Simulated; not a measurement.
Fr XLIX, configuration [Kr] 4d3. Calculated with a radial shooting solver on a logarithmic mesh with Libxc functionals: scalar-relativistic Kohn-Sham, r2SCAN, spin-polarised, spherical densities, finite nucleus; open shells are filled with parallel spins first (spin-orbit coupling, left out, can overturn this in heavy ions); meta-GGA in the generalised Kohn-Sham scheme; Fermi nuclear charge, rms radius 5.6951 fm.

Radial electron density D(r) = 4 pi r^2 rho(r):

| r (bohr) | D(r) (e/bohr) | spin D(r) |
|---|---|---|
| 0.002327 | 48.43 | -0.000501 |
| 0.002645 | 55.81 | -0.000571 |
| 0.003006 | 63.81 | -0.000645 |
| 0.003417 | 72.32 | -0.000719 |
| 0.003852 | 80.62 | -0.000788 |
| 0.004378 | 89.56 | -0.000854 |
| 0.004976 | 98.27 | -0.000907 |
| 0.005656 | 106.4 | -0.000934 |
| 0.006428 | 113.4 | -0.000918 |
| 0.007306 | 118.9 | -0.000825 |
| 0.008237 | 122.3 | -0.000615 |
| 0.009362 | 123.8 | -0.000153 |
| 0.01064 | 123.0 | 0.000762 |
| 0.01209 | 120.4 | 0.00253 |
| 0.01374 | 116.5 | 0.00590 |
| 0.0155 | 112.7 | 0.0117 |
| 0.01761 | 110.0 | 0.0230 |
| 0.02002 | 110.0 | 0.0435 |
| 0.02275 | 114.0 | 0.0798 |
| 0.02586 | 122.5 | 0.143 |
| 0.02939 | 134.7 | 0.248 |
| 0.03314 | 147.5 | 0.406 |
| 0.03766 | 159.5 | 0.665 |
| 0.0428 | 166.5 | 1.05 |
| 0.04865 | 165.7 | 1.58 |
| 0.05529 | 157.1 | 2.28 |
| 0.06284 | 143.7 | 3.10 |
| 0.07085 | 132.0 | 3.90 |
| 0.08053 | 125.9 | 4.62 |
| 0.09153 | 129.4 | 4.94 |
| 0.104 | 140.1 | 4.63 |
| 0.1182 | 150.0 | 3.57 |
| 0.1333 | 150.1 | 2.10 |
| 0.1515 | 135.4 | 0.574 |
| 0.1722 | 108.6 | -0.0493 |
| 0.1957 | 80.04 | 1.00 |
| 0.2224 | 60.33 | 3.87 |
| 0.2528 | 53.17 | 7.70 |
| 0.285 | 53.10 | 10.8 |
| 0.324 | 51.33 | 12.0 |
| 0.3682 | 42.66 | 10.7 |
| 0.4185 | 28.87 | 7.63 |
| 0.4756 | 15.47 | 4.34 |
| 0.5406 | 6.431 | 1.93 |
| 0.6095 | 2.195 | 0.712 |
| 0.6927 | 0.5201 | 0.185 |
| 0.7873 | 0.08824 | 0.0348 |
| 0.8948 | 0.01033 | 0.00455 |
| 1.017 | 0.0007994 | 0.000395 |

D(r) has 4 maxima, at r = 0.00959, 0.0453, 0.126, 0.292 bohr, and minima at 0.0188, 0.0818, 0.265 bohr, inside which lie 1.85, 10.87, 29.68 electrons.

Time and hardware: the run behind this took 0.17 s of wall time on one thread (processor not recorded).
